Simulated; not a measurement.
An input meant for trans-Ni(CN)2(AsMe3)2 (C₈H₁₈As₂N₂Ni) (charge 0, singlet).

```yaml
crystal:
  periodic: [false, false, false]
  atoms:
    - {symbol: Ni, position_ang: [-0.004940, -0.000741, -0.021461]}
    - {symbol: C, position_ang: [3.468731, -0.237525, -0.098050]}
    - {symbol: N, position_ang: [5.692893, -0.456665, -0.123390]}
    - {symbol: As, position_ang: [0.076041, 4.274913, -0.027634]}
    - {symbol: C, position_ang: [-1.950080, 5.812080, -2.701255]}
    - {symbol: C, position_ang: [-1.392027, 5.736145, 3.026864]}
    - {symbol: C, position_ang: [3.345802, 5.956046, -0.325148]}
    - {symbol: H, position_ang: [-1.959825, 7.895401, -2.504114]}
    - {symbol: H, position_ang: [-3.887651, 5.042830, -2.536467]}
    - {symbol: H, position_ang: [-1.153242, 5.279311, -4.559758]}
    - {symbol: H, position_ang: [-3.333725, 4.982033, 3.211957]}
    - {symbol: H, position_ang: [-0.260468, 5.147462, 4.683727]}
    - {symbol: H, position_ang: [-1.425020, 7.824460, 2.894507]}
    - {symbol: H, position_ang: [4.580953, 5.283411, 1.220949]}
    - {symbol: H, position_ang: [4.222661, 5.387558, -2.135534]}
    - {symbol: H, position_ang: [3.119521, 8.034666, -0.242676]}
    - {symbol: C, position_ang: [-3.477765, 0.236957, 0.091310]}
    - {symbol: N, position_ang: [-5.699371, 0.465284, 0.179309]}
    - {symbol: As, position_ang: [-0.080554, -4.275900, -0.005127]}
    - {symbol: C, position_ang: [1.724843, -5.763250, 2.848968]}
    - {symbol: C, position_ang: [-3.360269, -5.963071, 0.049094]}
    - {symbol: C, position_ang: [1.635826, -5.779762, -2.905343]}
    - {symbol: H, position_ang: [1.753604, -7.849535, 2.687809]}
    - {symbol: H, position_ang: [0.780785, -5.201882, 4.628318]}
    - {symbol: H, position_ang: [3.669789, -4.995191, 2.826664]}
    - {symbol: H, position_ang: [-4.405595, -5.328821, 1.744316]}
    - {symbol: H, position_ang: [-4.445441, -5.359206, -1.632202]}
    - {symbol: H, position_ang: [-3.123152, -8.042068, 0.063656]}
    - {symbol: H, position_ang: [0.641017, -5.223058, -4.658316]}
    - {symbol: H, position_ang: [3.582334, -5.016388, -2.944089]}
    - {symbol: H, position_ang: [1.664289, -7.865495, -2.736864]}
basis:
  gaussian: {orbitals: def2-SVPD, fitting: {mean_field: cc-pVTZ-jkfit}}
magnetization: {spin_polarized: true, initial_magnetization: 0}
hamiltonian: {xc: {name: SVWN5}}
scf: {lower_state_search: light}
output: {forces: true}
```

```sh
$ dft run in.yaml --threads 4 --pin off --events-out ev --progress --plain --max-ram 9574MiB
```

Output, abridged:

```
Functional definition: SVWN5
Error: [file] the basis set cc-pVTZ-JKFIT has no functions for Ni
```

Time and hardware: the run behind this (31 atoms in its input) lasted 0.1 s of wall time on 4 threads of Arm Neoverse V1. The host was shared, and the program was a development build.
